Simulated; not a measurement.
All-electron atom: the thorium ion Th5+ in [Hg] 6p5.

Method: Dirac Kohn-Sham, PBE, spin-unpolarised, spherical densities, finite nucleus; open shells fill j = l - 1/2 first; Fermi nuclear charge, rms radius 5.7848 fm; computed with a radial shooting solver on a logarithmic mesh with Libxc functionals.

Energy parts (hartree):
part                       energy
total                 -26517.5785
kinetic                32067.5642
electron-nucleus      -67904.5813
Hartree                 9777.2761
exchange-correlation    -457.8375

Orbitals (lengths in bohr, moments of r in powers of bohr):
orbital,occ.,eigenvalue (hartree),<r>,small-component weight
1s1/2,2,-4031.847,0.01411,1.21e-01
2s1/2,2,-748.3267,0.05847,2.84e-02
2p1/2,2,-721.7945,0.04746,2.85e-02
2p3/2,4,-595.6501,0.05741,2.43e-02
3s1/2,2,-188.8308,0.1521,9.71e-03
3p1/2,2,-176.6280,0.1430,9.67e-03
3p3/2,4,-147.7374,0.1610,8.44e-03
3d3/2,4,-128.0084,0.1390,8.33e-03
3d5/2,6,-122.0784,0.1443,8.02e-03
4s1/2,2,-48.76951,0.3316,3.49e-03
4p1/2,2,-43.28114,0.3303,3.39e-03
4p3/2,4,-35.83489,0.3663,2.92e-03
4d3/2,4,-26.98114,0.3643,2.71e-03
4d5/2,6,-25.60332,0.3752,2.59e-03
4f5/2,6,-13.99166,0.3675,2.25e-03
4f7/2,8,-13.64032,0.3730,2.20e-03
5s1/2,2,-12.07978,0.6980,1.09e-03
5p1/2,2,-9.98502,0.7282,1.00e-03
5p3/2,4,-8.27601,0.8067,8.43e-04
5d3/2,4,-5.19417,0.9104,6.60e-04
5d5/2,6,-4.94124,0.9381,6.26e-04
6s1/2,2,-3.33196,1.502,2.83e-04
6p1/2,2,-2.69870,1.646,2.36e-04
6p3/2,3,-2.37084,1.818,1.98e-04

The highest occupied level is 6p3/2 at -64.514 eV. Summed over all electrons, <r^2> = 42.48 bohr^2, which gives a Langevin (diamagnetic) susceptibility term of -33.6 x 10^-6 cm^3/mol. The density falls to 0.001 e/bohr^3 at r = 3.36 bohr.

Run time: the calculation behind this took 0.13 s (wall time) on one thread (processor not recorded).
